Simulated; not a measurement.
# Worked example: the barrier

An elementary step of C₂H₉AlS, singlet (C₂H₇Al ([CH3][AlH][CH3]) + H₂S → C₂H₇AlS ([CH3][Al]([CH3])[SH]) + H₂; bonds formed: H2–H5; dative contacts that become bonds: Al1–S6; bonds broken: Al1–H2, H5–S6). “Start” is the structure reached by relaxing down from the saddle towards the reactants; PBE0-D4/def2-TZVP structures. The saddle:

```json
{"atom": "Al1", "x (Å)": "0.1479", "y (Å)": "-0.0869", "z (Å)": "-0.1864"}
{"atom": "H2", "x (Å)": "1.6687", "y (Å)": "0.2626", "z (Å)": "-0.8627"}
{"atom": "C3", "x (Å)": "0.2893", "y (Å)": "-1.0019", "z (Å)": "1.5322"}
{"atom": "C4", "x (Å)": "-1.1991", "y (Å)": "-0.3385", "z (Å)": "-1.5751"}
{"atom": "H5", "x (Å)": "1.3149", "y (Å)": "1.3713", "z (Å)": "-0.5082"}
{"atom": "S6", "x (Å)": "0.3152", "y (Å)": "2.3434", "z (Å)": "0.1740"}
{"atom": "H7", "x (Å)": "1.1517", "y (Å)": "-0.6635", "z (Å)": "2.1134"}
{"atom": "H8", "x (Å)": "-0.6073", "y (Å)": "-0.8332", "z (Å)": "2.1377"}
{"atom": "H9", "x (Å)": "0.3914", "y (Å)": "-2.0834", "z (Å)": "1.3988"}
{"atom": "H10", "x (Å)": "-1.1509", "y (Å)": "-1.3473", "z (Å)": "-1.9977"}
{"atom": "H11", "x (Å)": "-2.2072", "y (Å)": "-0.2014", "z (Å)": "-1.1705"}
{"atom": "H12", "x (Å)": "-1.0744", "y (Å)": "0.3678", "z (Å)": "-2.4009"}
{"atom": "H13", "x (Å)": "0.9597", "y (Å)": "2.2108", "z (Å)": "1.3454"}
```

Basis: def2-TZVPP and def2-QZVPP; cores frozen in the correlated methods.

Energies in eV:

| quantity | saddle | start |
| --- | --- | --- |
| Hartree–Fock, triple zeta (X = 3) | -19604.41202 | -19605.37066 |
| Hartree–Fock, quadruple zeta (X = 4) | -19605.02831 | -19605.98503 |
| MP2 correlation, X = 3 | -18.08678 | -17.63263 |
| MP2 correlation, X = 4 | -19.33298 | -18.85783 |
| CCSD(T) correlation, X = 3 | -20.49927 | -20.09890 |

(1) Work out the barrier at the basis limit: extrapolate Hartree–Fock as E(X) = E∞ + A exp(−7.88 √X) and the MP2 correlation as E(X) = E∞ + B X^−2.97 (the exponents that Neese and Valeev fitted for def2-TZVPP and QZVPP), then add CCSD(T) − MP2 in triple zeta.

The T1 diagnostic stays at or below 0.011.

## Answers

(1) Each step is linear, so take the differences first (saddle − start): Hartree–Fock 0.95864 (X = 3) and 0.95672 (X = 4); MP2 correlation -0.45415 and -0.47515; CCSD(T) correlation -0.40037.
Two points give E∞ = E(4) + w [E(4) − E(3)], with w = 1/(exp(7.88 (2 − √3)) − 1) = 0.1377 for Hartree–Fock and w = 1/((4/3)^2.97 − 1) = 0.7407 for the correlation.
Hartree–Fock: 0.95672 + 0.1377 × (-0.00192) = 0.9565 eV.
MP2 correlation: -0.47515 + 0.7407 × (-0.02100) = -0.4907 eV.
CCSD(T) − MP2: -0.40037 − (-0.45415) = 0.0538 eV.
Sum: 0.9565 + (-0.4907) + 0.0538 = 0.5196 eV, or 11.98 kcal/mol. Plain CCSD(T) in triple zeta gives 0.5583 eV, so the larger basis shifts the result by -0.0387 eV.

Exchanges of this kind with a chalcogen hydride build sulfide and selenide films.

Labels in which every atom is bracketed show which atoms are joined, not bond orders.

For scale, one of the runs: CCSD(T)/def2-TZVPP, 272 basis functions, launched by `dft run in.yaml --threads 4 --pin off --events-out ev --progress --plain --max-ram 9574MiB`. Time: 2.4 min of wall clock on 4 CPU threads of an Arm Neoverse V1; the host was shared. Peak host memory: 6.8 GiB.
